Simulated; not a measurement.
Co tetrapyrazinoporphyrazine (C₂₄H₈CoN₁₆), relaxed as a doublet with UKS PBE-D4/def2-SVP, starting from the force-field geometry. Force threshold 0.03 eV/Å.

Single mean-field runs in def2-SVP are fitted with def2-universal-jkfit.

Start:

```xyz
49

C    -2.388    4.878   -3.916
C    -2.829    3.813   -4.757
N    -2.544    2.501   -4.364
C    -1.861    2.240   -3.173
C    -1.450    3.289   -2.339
N    -1.713    4.621   -2.730
C    -0.804    2.759   -1.213
N    -0.242    3.484   -0.160
C     0.387    2.945    0.960
N     0.626    1.550    1.209
C     1.293    1.467    2.452
N     1.688    0.265    3.051
C     1.478   -1.031    2.546
N     0.794   -1.357    1.355
C     0.810   -2.775    1.226
N     0.233   -3.474    0.176
C    -0.427   -2.955   -0.972
N    -0.624   -1.582   -1.216
C    -1.323   -1.452   -2.435
N    -1.678   -0.256   -3.045
C    -1.465    1.041   -2.552
N    -0.803    1.360   -1.358
C    -1.522   -2.779   -2.917
N    -2.151   -3.202   -4.102
C    -2.231   -4.589   -4.354
C    -1.697   -5.516   -3.430
N    -1.050   -5.034   -2.276
C    -0.974   -3.664   -2.031
C     1.457   -3.302    2.338
N     1.722   -4.608    2.714
C     2.402   -4.872    3.934
C     2.806   -3.827    4.735
N     2.547   -2.505    4.359
C     1.867   -2.253    3.168
C     1.511    2.761    2.931
N     2.158    3.234    4.105
C     2.231    4.595    4.371
C     1.697    5.497    3.421
N     1.067    5.047    2.278
C     0.974    3.684    2.028
H    -2.600    5.895   -4.214
H    -3.325    4.030   -5.666
H    -2.702   -4.947   -5.252
H    -1.751   -6.568   -3.630
H     2.605   -5.895    4.227
H     3.323   -4.008    5.647
H     2.729    4.939    5.252
H     1.746    6.563    3.638
Co    0.002   -0.007   -0.017
```

```tsv
step	energy (eV)	largest force component (eV/Å)	SCF passes
1	-86382.0376	5.755	65
2	-86386.6673	2.305	47
3	-86387.3426	1.113	47
4	-86387.4671	0.459	39
5	-86387.4911	0.032	33
6	-86387.4912	0.006	23
```

Force components are those of the run's own axes.

End:

Cartesian coordinates in Å:
```
C -2.281 4.705 -3.735
C -2.699 3.629 -4.565
N -2.477 2.341 -4.268
C -1.823 2.176 -3.111
C -1.409 3.242 -2.288
N -1.627 4.532 -2.578
C -0.740 2.644 -1.133
N -0.229 3.368 -0.158
C 0.370 2.814 0.876
N 0.569 1.461 1.126
C 1.246 1.349 2.334
N 1.637 0.250 2.946
C 1.407 -0.945 2.438
N 0.758 -1.260 1.252
C 0.748 -2.644 1.129
N 0.233 -3.369 0.156
C -0.369 -2.814 -0.877
N -0.564 -1.461 -1.129
C -1.243 -1.349 -2.336
N -1.631 -0.249 -2.950
C -1.399 0.945 -2.444
N -0.749 1.260 -1.256
C -1.495 -2.683 -2.881
N -2.115 -3.042 -4.013
C -2.161 -4.370 -4.186
C -1.608 -5.298 -3.262
N -0.989 -4.931 -2.131
C -0.946 -3.602 -1.965
C 1.418 -3.242 2.283
N 1.634 -4.531 2.575
C 2.286 -4.705 3.733
C 2.704 -3.628 4.562
N 2.485 -2.340 4.263
C 1.832 -2.175 3.105
C 1.491 2.682 2.883
N 2.107 3.041 4.017
C 2.147 4.369 4.194
C 1.592 5.297 3.271
N 0.978 4.930 2.137
C 0.941 3.602 1.968
H -2.496 5.745 -4.040
H -3.235 3.842 -5.506
H -2.658 -4.741 -5.100
H -1.681 -6.381 -3.466
H 2.499 -5.744 4.039
H 3.238 -3.841 5.505
H 2.640 4.739 5.110
H 1.660 6.380 3.478
Co 0.003 0.000 -0.002
```

By distances, no bond broke or formed. The bond that changes most is N14–Co49, from 2.08 to 1.93 Å (atoms count from 1).

No frequencies were taken in this run, so the end may be a saddle point.

Run time 31 s (4 threads of AMD EPYC 7R13 on a shared host and a share (37 GiB) of an NVIDIA H100 80GB HBM3), peak host memory 1.2 GiB.
